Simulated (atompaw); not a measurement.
Plane-wave convergence, PAW (atompaw) potential for nickel

nickel (Ni), PAW, made with atompaw 4.2.0.5 (PBE, scalar-relativistic). Core [Ar], reference 3d8 4s2 4p0. Waves: 4s (bound); 4s channel at 2.8 Ry; 4p (bound, empty); 4p channel at 4.75 Ry; 3d (bound); 3d channel at -0.3 Ry. Local part: troulliermartins scheme with l = 3 at 0 Ry, radius 2.40 bohr. Core correction: smooth core density matched at 2.20 bohr. Augmentation charge: gaussian compensation charge, radius 2.75 bohr; PAW radius 3.00 bohr; waves and projectors: bloechl.

The pseudo-atom Hamiltonian at the reference potential is diagonalised in spherical Bessel functions j_l(qr) that vanish at 20 bohr, with q² up to the cutoff. All-electron valence levels (Ry): 4s -0.4148, 4p -0.0900, 3d -0.6522.

Problem. How do the lowest levels (Ry) of each channel move with the cutoff, and are there ghosts?

Solution.

| cutoff (Ry) | s #1 | s #2 | p #1 | d #1 | f #1 | f #2 | Σ f·Δε (mRy) |
| --- | --- | --- | --- | --- | --- | --- | --- |
| 8 | -0.4124 | 0.0042 | -0.0869 | -0.5369 | 0.1128 | 0.2389 | 927.6 |
| 10 | -0.4136 | 0.0041 | -0.0886 | -0.5822 | 0.1128 | 0.2389 | 562.4 |
| 15 | -0.4138 | 0.0041 | -0.0899 | -0.6296 | 0.1128 | 0.2389 | 183.1 |
| 18 | -0.4142 | 0.0041 | -0.0900 | -0.6448 | 0.1128 | 0.2389 | 60.7 |
| 21 | -0.4145 | 0.0040 | -0.0900 | -0.6493 | 0.1128 | 0.2389 | 24.2 |
| 25 | -0.4147 | 0.0040 | -0.0900 | -0.6512 | 0.1128 | 0.2389 | 8.1 |
| 35 | -0.4148 | 0.0040 | -0.0900 | -0.6522 | 0.1128 | 0.2389 | 0.1 |
| 40 | -0.4148 | 0.0040 | -0.0900 | -0.6522 | 0.1128 | 0.2389 | 0.1 |
| 400 | -0.4148 | 0.0040 | -0.0900 | -0.6522 | 0.1128 | 0.2389 | 0.0 |

Result: no extra level below or beside the all-electron valence levels (s, p, d, f tested); 10 mRy is reached at 25 Ry and 1 mRy at 30 Ry.

The atompaw run behind this took 6.5 s (wall time) on one thread (processor not recorded).
